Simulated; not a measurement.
Values are calculated unless marked as measured or tabulated.
Hg39+, configuration [Kr] 4d5 (the NIST ground configuration). Code: a radial shooting solver on a logarithmic mesh with Libxc functionals. Model: Dirac Kohn-Sham, PBEsol, spin-unpolarised, spherical densities, point nucleus; open shells are shared between the two j in proportion to 2j + 1.

X-ray form factor f0, the Fourier transform of the density (f0(0) = 41):

sin(theta)/lambda (1/angstrom)  f0 (electrons)
0.05                                    40.949
0.1                                     40.797
0.15                                    40.546
0.2                                     40.200
0.25                                    39.761
0.3                                     39.236
0.4                                     37.953
0.5                                     36.410
0.6                                     34.674
0.8                                     30.899
1                                       27.135
1.25                                    22.980
1.5                                     19.703
2                                       15.373

The run behind this took 0.13 s of wall time on one thread (processor not recorded).
